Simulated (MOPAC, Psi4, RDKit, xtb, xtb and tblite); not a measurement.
Two geometries of SMILES COc1cccc(C(C)C)c1, relaxed at GFN2-xTB with one dihedral held; other torsions can differ between them too.

Structure A

```
25

C      4.1434     0.4486     0.3274
O      2.8372     0.9170     0.5511
C      1.7921     0.1882     0.0616
C      1.9110    -0.9975    -0.6511
C      0.7652    -1.6392    -1.0937
C     -0.4869    -1.1191    -0.8381
C     -0.6202     0.0688    -0.1242
C     -1.9789     0.6586     0.1659
C     -2.8240    -0.3036     1.0031
C     -2.6987     1.0230    -1.1342
C      0.5234     0.7084     0.3176
H      4.3734     0.3905    -0.7418
H      4.8030     1.1770     0.7969
H      4.3043    -0.5324     0.7867
H      2.8758    -1.4285    -0.8673
H      0.8612    -2.5611    -1.6490
H     -1.3619    -1.6395    -1.1960
H     -1.8343     1.5773     0.7448
H     -3.7753     0.1574     1.2601
H     -3.0246    -1.2203     0.4544
H     -2.3036    -0.5612     1.9228
H     -3.6509     1.5019    -0.9162
H     -2.0922     1.7082    -1.7223
H     -2.8897     0.1353    -1.7319
H      0.4608     1.6313     0.8742
```

Structure B

```
25

C     -0.7343    -1.1062    -3.7738
O     -1.3915    -1.7083    -2.6817
C     -1.1160    -1.1728    -1.4404
C     -1.3809     0.1558    -1.1282
C     -1.1523     0.6085     0.1574
C     -0.6797    -0.2520     1.1325
C     -0.4317    -1.5868     0.8400
C      0.0702    -2.5265     1.9090
C     -0.9400    -3.6480     2.1598
C      1.4373    -3.1014     1.5328
C     -0.6547    -2.0348    -0.4546
H     -1.0291    -0.0609    -3.9113
H     -1.0274    -1.6776    -4.6531
H      0.3537    -1.1545    -3.6536
H     -1.7621     0.8274    -1.8828
H     -1.3545     1.6408     0.4032
H     -0.5085     0.1170     2.1336
H      0.1844    -1.9559     2.8375
H     -0.5988    -4.2876     2.9710
H     -1.0667    -4.2590     1.2699
H     -1.9079    -3.2315     2.4298
H      1.8167    -3.7269     2.3380
H      2.1492    -2.2987     1.3529
H      1.3675    -3.7064     0.6326
H     -0.4823    -3.0652    -0.7242
```

Task: Which is lower in energy at the level B3LYP-D3(BJ)/def2-SVP // GFN2-xTB (Psi4), and by how much?

Result: A is lower, by 12.86 kJ/mol (dihedral C1–O2–C3–C4: 0° in A, 60° in B).

E(B) − E(A) in kJ/mol at the other levels, on the same two geometries: GFN2-xTB (xtb and tblite) 14.64; MMFF94 // GFN2-xTB (RDKit) 8.39; B3LYP/def2-SVP // GFN2-xTB (Psi4) 12.82; PBE/def2-SVP // GFN2-xTB (Psi4) 15.17; PBE-D3(BJ)/def2-SVP // GFN2-xTB (Psi4) 15.13; UFF // GFN2-xTB (RDKit) 13.57; AM1, restricted, heats of formation // GFN2-xTB (MOPAC) 3.76; PM7, restricted, heats of formation // GFN2-xTB (MOPAC) 7.12; GFN1-xTB // GFN2-xTB (xtb) 10.44.
